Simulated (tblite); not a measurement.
C2H8N2Si.
Atom-mapped SMILES: `[CH2:1]1[CH2:2][NH:3][SiH2:4][NH:5]1` (hydrogens: H6, H7 on C1; H8, H9 on C2; H10 on N3; H11, H12 on Si4; H13 on N5)

Computed with GFN2-xTB (tblite), gas phase: Langevin dynamics at 300 K from the optimised GFN2-xTB geometry, time step 0.5 fs, friction 0.01 fs⁻¹, 2000 steps.

Start geometry:
```
atom  x, y, z in Å
C1     -0.697   -0.999   -0.262
C2     -1.169    0.373    0.214
N3     -0.076    1.281   -0.061
Si4     1.449    0.486    0.032
N5      0.709   -1.068    0.073
H6     -1.249   -1.800    0.240
H7     -0.864   -1.091   -1.344
H8     -1.403    0.331    1.287
H9     -2.070    0.687   -0.322
H10    -0.235    2.219    0.267
H11     2.203    0.882   -1.161
H12     2.239    0.609    1.261
H13     1.161   -1.910   -0.243
```

The statistics below take the 31 frames saved every 25 fs from 250 to 1000 fs; their kinetic temperature (all 3N coordinates) averages 296 K.

Q: Give the mean, spread and extremes of the bond lengths.

A: 
```csv
bond,start (Å),mean (Å),standard deviation (Å),shortest (Å),longest (Å)
C1–C2,1.527,1.547,0.035,1.482,1.621
C2–N3,1.447,1.449,0.026,1.409,1.495
N3–Si4,1.722,1.722,0.029,1.671,1.803
Si4–N5,1.722,1.723,0.027,1.667,1.779
C1–N5,1.447,1.447,0.034,1.378,1.512
C1–H6,1.095,1.106,0.031,1.055,1.155
C1–H7,1.099,1.104,0.038,1.034,1.207
C2–H8,1.099,1.109,0.026,1.053,1.175
C2–H9,1.095,1.101,0.032,1.016,1.165
N3–H10,1.006,1.010,0.026,0.962,1.060
Si4–H11,1.466,1.483,0.058,1.341,1.637
Si4–H12,1.466,1.473,0.038,1.387,1.533
N5–H13,1.006,1.008,0.019,0.970,1.051
```

Q: Give the same statistics for bond angles, one of each kind.

A: 
```csv
angle,start (°),mean (°),standard deviation (°),smallest (°),largest (°)
C2–C1–N5,105.7,106.6,3.2,99.2,111.7
C2–C1–H6,111.0,109.2,3.6,101.4,117.7
C2–C1–H7,109.6,108.4,3.3,103.7,117.8
N5–C1–H6,110.4,111.4,3.4,102.5,117.5
N5–C1–H7,111.8,112.3,3.7,104.6,119.0
H6–C1–H7,108.3,108.4,5.1,98.3,118.3
C2–N3–Si4,111.6,112.5,3.5,103.8,121.0
C2–N3–H10,113.8,113.5,3.7,107.6,122.6
Si4–N3–H10,123.6,124.5,6.1,105.5,133.5
N3–Si4–N5,92.2,92.3,2.6,88.6,98.7
N3–Si4–H11,106.7,110.5,8.4,93.2,129.1
N3–Si4–H12,119.0,114.9,7.1,101.6,127.5
H11–Si4–H12,112.5,111.5,6.5,99.3,122.8
```

Q: How far does each atom move about its mean position (frames aligned on the start, all atoms weighted alike), and what rms force does it feel?

A: 
```
atom  rms displacement (Å)  rms force (eV/Å)
  C1                  0.13              1.92
  C2                  0.11              1.75
  N3                  0.23              1.55
 Si4                  0.09              1.82
  N5                  0.24              1.42
  H6                  0.41              1.01
  H7                  0.41              1.03
  H8                  0.38              0.85
  H9                  0.39              1.08
 H10                  0.31              1.14
 H11                  0.26              1.09
 H12                  0.26              0.76
 H13                  0.45              0.86
```

The displacements run from 0.09 to 0.45 Å, the largest at H13.

Q: How widely does the potential energy scatter, against a harmonic estimate?

A: Mean 0.48 eV above the start, standard deviation 0.097 eV, range 0.30 to 0.73 eV. For 33 classical harmonic modes at 300 K the canonical values are 33kT/2 = 0.43 eV and kT·√(33/2) = 0.105 eV.

The run is classical and short, so these are rough statistics of one trajectory.

What follows is the cost of the whole dynamics run. Time: 9.0 s of wall time; peak memory 0.19 GiB. Hardware: one thread of an Arm Neoverse V1, shared host.
